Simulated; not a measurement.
A nudged elastic band was laid between two geometries of BClH3Si2 (7 atoms, charge -1, multiplicity 1).

Method: RKS PBE-D4/def2-SVP.

* movable images: 7
* climbing image: yes
* spring: 5.0 eV/Å²
* optimiser: quadratic models (default)
* start path: through a guess of the saddle point
* force threshold: 0.05 eV/Å
* iteration limit: 60
* end points: relaxed

First end point:

```xyz
7
Properties=species:S:1:pos:R:3
Si -0.449 1.180 -0.281
B 0.279 -0.573 0.254
Si 0.543 -2.359 -0.117
Cl 1.608 -3.628 1.302
H 0.100 1.867 -1.531
H -0.123 2.173 0.831
H -1.958 1.341 -0.458
```

Last end point:

```xyz
7
Properties=species:S:1:pos:R:3
Si -0.575 1.076 -0.691
B 0.085 0.007 0.714
Si 0.804 -1.512 -0.316
Cl 1.490 -2.944 1.257
H -0.435 0.695 -2.152
H -0.017 0.284 1.899
H -1.351 2.394 -0.709
```

(1) Which bonds break or form, and what moves?

(2) What energy profile does the band end with?

(3) What is the geometry of the highest image?

(4) What are the harmonic wavenumbers there?

## Answers

(1) Bonds broken: Si1–H6. Bonds formed: B2–H6.

(2) The run converged. The highest image is number 3 of 0 to 8, 37.2 kJ/mol above the first end and 137.5 kJ/mol above the last; the last end lies 100.3 kJ/mol below the first. A vibrational analysis at the climbing image gives one clearly imaginary mode, 494i cm⁻¹: a first-order saddle point. The orbitals stay closed-shell, which can raise the energy where a bond breaks towards radicals; this wasn't checked here. Limits of this set-up: an anion without diffuse functions.

```tsv
image	path coordinate (Å)	energy (kJ/mol)	Si1–H6 (Å)	B2–H6 (Å)
0	0.00	0.0	1.53	2.83
1	1.01	4.6	1.52	2.76
2	2.01	8.3	1.52	2.69
3	3.02	37.2	1.59	1.76
4	3.81	5.8	1.93	1.29
5	4.60	-47.8	2.34	1.23
6	5.39	-76.8	2.54	1.23
7	6.18	-95.6	2.68	1.22
8	6.97	-100.3	2.77	1.22
```

(3) 
```xyz
7
Properties=species:S:1:pos:R:3
Si -0.576 1.070 -0.571
B -0.087 -0.738 -0.401
Si 0.429 -2.548 -0.156
Cl 1.579 -2.350 1.755
H 0.182 2.192 -1.279
H 0.292 0.607 0.674
H -1.819 1.768 -0.023
```

(4) 494i, 58, 107, 277, 303, 391, 427, 536, 576, 716, 960, 1050, 1835, 1987, 2023 cm⁻¹.

The run took 110 s on 2 threads of AMD EPYC 7B13 (Zen 3), on a shared host, peak memory 0.14 GiB.
